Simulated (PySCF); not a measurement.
# `N#C[SiH2][C@H]1C[Si@H]1[Se][SiH3]`, C3H9NSeSi3

Molfile (atoms numbered from 1):
```
C3H9NSeSi3
     RDKit          3D

 17 17  0  0  0  0  0  0  0  0999 V2000
   -0.5478   -3.3989    0.3004 N   0  0  0  0  0  0  0  0  0  0  0  0
   -0.6161   -2.3841    0.8283 C   0  0  0  0  0  0  0  0  0  0  0  0
   -0.7069   -0.7153    1.6697 Si  0  0  0  0  0  4  0  0  0  0  0  0
   -1.3627    0.4507    0.3474 C   0  0  1  0  0  0  0  0  0  0  0  0
   -1.2774    1.9723    0.6060 C   0  0  0  0  0  0  0  0  0  0  0  0
   -0.3050    1.4144   -0.9015 Si  0  0  1  0  0  4  0  0  0  0  0  0
    1.9613    1.3532   -0.7302 Se  0  0  0  0  0  2  0  0  0  0  0  0
    2.4052   -0.7350   -1.5678 Si  0  0  0  0  0  4  0  0  0  0  0  0
   -1.6157   -0.8607    2.8110 H   0  0  0  0  0  0  0  0  0  0  0  0
    0.6561   -0.3864    2.0937 H   0  0  0  0  0  0  0  0  0  0  0  0
   -2.3314    0.1481   -0.0393 H   0  0  0  0  0  0  0  0  0  0  0  0
   -2.2017    2.5205    0.4920 H   0  0  0  0  0  0  0  0  0  0  0  0
   -0.7476    2.2716    1.5002 H   0  0  0  0  0  0  0  0  0  0  0  0
   -0.8079    1.6400   -2.2468 H   0  0  0  0  0  0  0  0  0  0  0  0
    1.8907   -0.7581   -2.9332 H   0  0  0  0  0  0  0  0  0  0  0  0
    1.7418   -1.7109   -0.7158 H   0  0  0  0  0  0  0  0  0  0  0  0
    3.8581   -0.8094   -1.5239 H   0  0  0  0  0  0  0  0  0  0  0  0
  1  2  3  0
  2  3  1  0
  3  4  1  0
  4  5  1  0
  5  6  1  0
  6  7  1  0
  7  8  1  0
  6  4  1  0
  3  9  1  0
  3 10  1  0
  4 11  1  6
  5 12  1  0
  5 13  1  0
  6 14  1  6
  8 15  1  0
  8 16  1  0
  8 17  1  0
M  END
```

Method used: TDDFT BHandHLYP/def2-SVPD circular dichroism and optical rotation, one conformer, gas phase (PySCF). Geometry: GFN2-xTB.

The molecule is flexible and this is one conformer; a measurement averages over conformers. The calculation is non-relativistic, which matters for the atoms heavier than Zn.

Draw the ECD and absorption spectra from the lowest 8 states, each a Gaussian of half-width 0.3 eV at 1/e height.


```csv
E (eV),λ (nm),Δε (L mol⁻¹ cm⁻¹),ε (L mol⁻¹ cm⁻¹)
5.09,243,+0.03,51
5.19,239,+0.08,144
5.29,234,+0.16,326
5.39,230,+0.28,597
5.49,226,+0.62,901
5.59,222,+1.80,1190
5.69,218,+5.29,1600
5.79,214,+13.41,2560
5.89,210,+28.00,4680
5.99,207,+47.79,8160
6.09,203,+66.36,12200
6.19,200,+74.16,15200
6.29,197,+64.90,15500
6.39,194,+40.90,13000
6.49,191,+11.55,9110
6.59,188,-13.22,5510
6.69,185,-27.70,3140
```
Δε uses R in velocity form, ε uses f in length form. Only the states computed contribute, so the short-wavelength end is incomplete.

Run time: the PySCF run behind this (17 atoms in its input) needed 2.5 min of wall time on one thread of Arm Neoverse V2, with a peak memory of 1.2 GiB. The host was shared with other jobs.
